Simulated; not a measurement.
Stretching the Pb1–H2 bond in CH4OPb (SMILES C[O][PbH]) (multiplicity 1 held, fragments rigid). Energies count from the point at 1.878 Å.
Geometry at that point (charge 0, multiplicity 1):
```xyz
7

Pb    -0.181    -0.246     0.340
H     -1.228    -0.742    -1.138
O      1.005     1.069    -0.779
C      0.897     1.349    -2.156
H      0.711     2.418    -2.306
H      1.837     1.100    -2.662
H      0.088     0.788    -2.639
```

Restricted levels (R-, RO-) in cc, def2 and unpolarised 6-31G sets keep to the state of the molecule at rest. Active spaces are followed from a long bond inwards. Levels need not reach the same state.

Cores are frozen in the correlated methods. Filled d and f shells under p-block atoms count as core.

Codes used: unnamed code (Gaussian orbitals).  In def2 rows elements past Kr take small-core potentials, without spin–orbit coupling.

R-PBE/def2-TZVPP gives 3.518 eV for the energy at R = 6.011 Å.

**Question.** Predict the shift from PBE, with its sign, for: R-r2SCAN/def2-TZVPP, R-wB97X-V/def2-TZVPP, R-MP2/def2-TZVPP, R-CCSD(T)/def2-TZVPP, SC-NEVPT2 on CASSCF(2,2)/def2-TZVPP, FIC-MRCISD+Q on CASSCF(2,2)/def2-TZVPP.

**Answer.** R-r2SCAN/def2-TZVPP 0.321; R-wB97X-V/def2-TZVPP 1.686; R-MP2/def2-TZVPP 0.303; R-CCSD(T)/def2-TZVPP -1.764; SC-NEVPT2 on CASSCF(2,2)/def2-TZVPP -1.006; FIC-MRCISD+Q on CASSCF(2,2)/def2-TZVPP -0.864 eV. 3 of 6 lie above PBE; the widest gap is to R-CCSD(T)/def2-TZVPP. That value, well below both multireference levels, is a failure of restricted coupled cluster, whose curve can turn over as a bond breaks, and is not the bond's true energy.

Doubts at one or more of the structures used: a restricted determinant that unrestricted orbitals would lower (R-PBE/def2-TZVPP, R-r2SCAN/def2-TZVPP, R-wB97X-V/def2-TZVPP, R-MP2/def2-TZVPP, R-CCSD(T)/def2-TZVPP); other coupled-cluster roots lie near (R-CCSD(T)/def2-TZVPP); T1 above 0.05 (R-CCSD(T)/def2-TZVPP).

The program is a quantum-chemistry and plane-wave code.
